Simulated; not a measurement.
Reactions of CH7OSbSi (`OC[SiH2][SbH2]`).

Gas-phase electronic energies from the program, PBE0-D4/def2-TZVP geometries. CCSD(T)/CBS adds triple-zeta CCSD(T) − MP2 to the extrapolated MP2 energy (def2 sets, frozen cores). This one scheme is used for every species. DFT in def2-TZVPP. def2 core potentials past Kr. For As, Br, Sb outer-core shells are correlated without core-valence functions, which leaves a few kJ/mol of doubt a bond. Scalar relativity is left out up to krypton. Each species was taken in one conformer, which may not be the lowest.

```tsv
reaction	CCSD(T)/CBS(def2) (kcal/mol)
`OC[SiH2][SbH2]` + NH₃ → `N[SiH2][SbH2]` + CH₃OH	-12.2
`OC[SiH2][SbH2]` + `O=CO` → `O=CO[SiH2]CO` + `[SbH3]`	-10.7
`OC[SiH2][SbH2]` → `[SiH3]C[O][SbH2]`	?
`OC[SiH2][SbH2]` + `[AsH3]` → `OC[AsH2]` + `[SiH3][SbH2]`	?
`OC[SiH2][SbH2]` + HBr → `OC[SiH2]Br` + `[SbH3]`	-14.2
`OC[SiH2][SbH2]` + HCl → `Cl[SiH2][SbH2]` + CH₃OH	-24.9
`OC[SiH2][SbH2]` + H₂ → `[SiH3][SbH2]` + CH₃OH	?
`OC[SiH2][SbH2]` + `OC(F)(F)Cl` → `Cl[SiH2][SbH2]` + `OCC(O)(F)F`	-41.1
`OC[SiH2][SbH2]` + `O[SiH3]` → `OC[SiH2]O[SiH3]` + `[SbH3]`	-17.5
`OC[SiH2][SbH2]` + `[AsH3]` → `OC[SiH2][AsH2]` + `[SbH3]`	2.0
```

Fill in the missing values. (An estimate is asked.)

The calculation gave: `OC[SiH2][SbH2]` → `[SiH3]C[O][SbH2]`: +11.0 kcal/mol; `OC[SiH2][SbH2]` + `[AsH3]` → `OC[AsH2]` + `[SiH3][SbH2]`: +5.6 kcal/mol; `OC[SiH2][SbH2]` + H₂ → `[SiH3][SbH2]` + CH₃OH: -7.8 kcal/mol.

Largest T1 diagnostic: 0.016, for `O=CO`.

Wall-clock times of runs on species here (2 to 13 atoms): PBE0-D4/def2-TZVPP single point (21 runs), 0.05 to 3.8 s each; CCSD(T)/def2-TZVPP single point (21 runs), 0.1 s to 5.6 min each. They ran on 2 to 4 threads of various AMD EPYC and Arm Neoverse processors (where recorded). Some hosts were shared, so the times are rough. The program was a development build.
